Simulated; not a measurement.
Program: an electronic-structure code.

Input:

```yaml
crystal:
  periodic: [false, false, false]
  atoms:
    - { symbol: Mg, position_ang: [-0.802, -0.7286, 0.3246] }
    - { symbol: O, position_ang: [0.6633, 0.8579, -0.7588] }
    - { symbol: C, position_ang: [1.6587, 1.6976, -1.2231] }
    - { symbol: C, position_ang: [-1.2397, -2.1805, 1.7794] }
    - { symbol: H, position_ang: [-0.5618, 1.0255, -1.0922] }
    - { symbol: H, position_ang: [-1.5315, 0.8588, -1.1216] }
    - { symbol: H, position_ang: [1.506, 2.7298, -0.8708] }
    - { symbol: H, position_ang: [2.6358, 1.3546, -0.8602] }
    - { symbol: H, position_ang: [1.6878, 1.7056, -2.3244] }
    - { symbol: H, position_ang: [-2.0136, -1.786, 2.4346] }
    - { symbol: H, position_ang: [-0.381, -2.4457, 2.3917] }
    - { symbol: H, position_ang: [-1.6219, -3.089, 1.3208] }
magnetization:
  spin_polarized: true
basis:
  gaussian: { orbitals: "6-31G" }
hamiltonian:
  xc: pbe
  dispersion: d4
md:
  timestep: 0.5
  n_steps: 25
  ensemble: nve
  temperature: 600.0
  initial_velocities: maxwell_boltzmann
  seed: 834146
  temperature_schedule: [{ n_steps: 10, end_temperature: 100.0 }]
```

Run as:

```bash
$ dft run input.yaml --threads 1 --pin off --max-ram 2048MiB --backend cpu --events-out ev --progress --plain --runs-dir out
```

Problem. What happens when this is run?

Solution. The program refused the input.

```
Error: invalid value for `md.temperature_schedule`: only applies to ensemble: nvt_langevin, nvt_nose_hoover or npt_langevin, whose set-point it moves — drop it or switch ensemble
```

Time and hardware: the PBE-D4/6-31G dynamics run behind this (12 atoms in its input) lasted 0.02 s of wall time on one thread of Arm Neoverse V1. The host was shared with other jobs. The program was a development build.
